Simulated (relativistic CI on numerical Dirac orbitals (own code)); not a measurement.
## Db XXIX: sensitivity of the levels to the model

Base calculation: Dirac-Coulomb-Breit CI, separate exchange-only KLI orbitals for each configuration, a model potential for QED, unscaled Slater integrals.

Configurations in the expansion (outside the closed core [Kr] 4d10): 4f¹⁴5s²5p⁶5d⁹, 4f¹⁴5s²5p⁶5d⁸5f, 4f¹⁴5s²5p⁵5d¹⁰, 4f¹⁴5s²5p⁶5d⁸6s, 4f¹⁴5s²5p⁶5d⁸5g, 4f¹⁴5s²5p⁵5d⁹5f, 4f¹⁴5s5p⁶5d¹⁰, 4f¹⁴5s²5p⁶5d⁸6p, 4f¹⁴5s²5p⁶5d⁷5f6s, 4f¹⁴5s²5p⁵5d⁹5g, 4f¹⁴5s²5p⁶5d⁷6s6p, 4f¹⁴5s5p⁶5d⁹5f, 4f¹⁴5s²5p⁶5d⁸6d, 4f¹⁴5s²5p⁵5d⁹6s, 4f¹⁴5s²5p⁶5d⁷5f5g, 4f¹⁴5s²5p⁶5d⁸7s, 4f¹⁴5s²5p⁶5d⁸6f, 4f¹⁴5s²5p⁶5d⁸7p, 4f¹⁴5s²5p⁵5d⁹6d, 4f¹⁴5s5p⁶5d⁸5f6s, 4f¹³5s²5p⁶5d¹⁰, 4f¹⁴5p⁶5d¹⁰5f, 4f¹⁴5s²5p⁶5d⁷6s², 4f¹⁴5s²5p⁶5d⁶5f6s², 4f¹⁴5s²5p⁶5d⁶5g6s², 4f¹⁴5s²5p⁵5d⁷5f6s², 4f¹⁴5p⁶5d¹⁰6s, 4f¹⁴5p⁵5d¹⁰5f6s. Double excitations out of closed p, d and f shells are left out; levels of such configurations are missing from the list, as are those of other unlisted configurations, and high levels can miss mixing partners.

Variants: (1) P86 correlation estimate; (2) configuration mixing switched off; (3) non-relativistic limit. Shifts of the energy above 4f¹⁴5s²5p⁶5d⁹ ²D5/2, in cm⁻¹, for the lowest level and the first level of each name with at least 55 % of one term (blank where a level changes its place among those of its configuration and J or its character, or is not in the variant):

| Level | Base | Δ(1) | Δ(2) | Δ(3) |
| --- | --- | --- | --- | --- |
| 4f¹⁴5s²5p⁶5d⁹ ²D5/2 | 0 | 0 | 0 | 0 |
| 4f¹⁴5s²5p⁶5d⁹ ²D3/2 | 196483 | -2 | -1708 | -196483 |
| 4f¹⁴5s²5p⁶5d⁸5f ⁴I°15/2 | 1396015 | +1680 | +1100 | -49339 |
| 4f¹⁴5s²5p⁶5d⁸5f ⁴H°13/2 | 1406941 | +1681 | +1878 | -55522 |
| 4f¹⁴5s²5p⁶5d⁸6s ⁴F9/2 | 1485841 | +9238 | -10542 | +713283 |
| 4f¹⁴5s²5p⁶5d⁸6s ²F7/2 | 1502180 | +9236 | -9830 |  |
| 4f¹⁴5s²5p⁶5d⁸5f ⁴F°3/2 | 1523246 | +1679 | +74 |  |
| 4f¹⁴5s²5p⁶5d⁸5f ⁴I°11/2 | 1552831 | +1681 | +1188 |  |
| 4f¹⁴5s²5p⁶5d⁸5f ²K°13/2 | 1568494 | +1681 | +1418 |  |
| 4f¹⁴5s²5p⁶5d⁸5f ²K°15/2 | 1611356 | +1681 | +1394 | -233645 |
| 4f¹⁴5s²5p⁶5d⁸5f ²I°11/2 | 1615134 | +1685 | +3901 |  |

At this charge energies of transitions that change n are usually good to better than 1 %, and those within a shell (Δn = 0) to a few per cent.

Ionisation energy from the two ground configurations alone: base 871.859 eV; P86 correlation estimate 873.942 eV. The NIST ASD value (theoretical) is 872 eV.

LS names give the leading component of a level, which can be under half, so a name can repeat, a term be missing and a line seem to break the LS rules.

Time and hardware: 4 timed runs behind this needed 12 to 16 s of wall time each, on one thread of Intel Xeon Platinum 8259CL (Skylake/Cascade Lake). The hosts were shared with other jobs, which can slow a run.
